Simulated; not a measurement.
Results of a calculation; reference values are marked as such.
Cn34+, configuration [Xe] 4f14 5d10 (not the ground configuration). Code: a radial shooting solver on a logarithmic mesh with Libxc functionals. Model: scalar-relativistic Kohn-Sham, BLYP, spin-polarised, spherical densities, point nucleus.

Unscreened Slater integrals over Kohn-Sham orbitals (eV). They are taken over the spin-up orbitals. Empty in this configuration: 6s.

\begin{tabular}{lr}
integral & value \\ \hline
F0(5d,5d) & 45.259 \\
F2(5d,5d) & 23.910 \\
F4(5d,5d) & 16.570 \\
F0(5d,5p) & 46.966 \\
F2(5d,5p) & 24.764 \\
G1(5d,5p) & 31.236 \\
G3(5d,5p) & 19.930 \\
F0(5d,5s) & 49.356 \\
G2(5d,5s) & 21.310 \\
F0(5d,4f) & 56.414 \\
F2(5d,4f) & 17.206 \\
F4(5d,4f) & 8.7461 \\
G1(5d,4f) & 4.7641 \\
G3(5d,4f) & 5.2085 \\
G5(5d,4f) & 4.4526 \\
F0(5d,6s) & 36.352 \\
G2(5d,6s) & 6.6981 \\
F0(5p,5p) & 48.986 \\
F2(5p,5p) & 26.265 \\
F0(5p,5s) & 51.848 \\
G1(5p,5s) & 32.277 \\
F0(5p,4f) & 59.942 \\
F2(5p,4f) & 19.651 \\
G2(5p,4f) & 5.6870 \\
G4(5p,4f) & 5.4305 \\
F0(5p,6s) & 37.091 \\
G1(5p,6s) & 4.5467 \\
F0(5s,5s) & 55.630 \\
F0(5s,4f) & 66.338 \\
G3(5s,4f) & 8.0195 \\
F0(5s,6s) & 38.169 \\
G0(5s,6s) & 2.6472 \\
F0(4f,4f) & 98.953 \\
F2(4f,4f) & 52.277 \\
F4(4f,4f) & 34.077 \\
F6(4f,4f) & 24.919 \\
F0(4f,6s) & 41.743 \\
G3(4f,6s) & 2.1480 \\
F0(6s,6s) & 32.118 \\
\end{tabular}

The calculation behind this needed 0.42 s on one thread (processor not recorded).
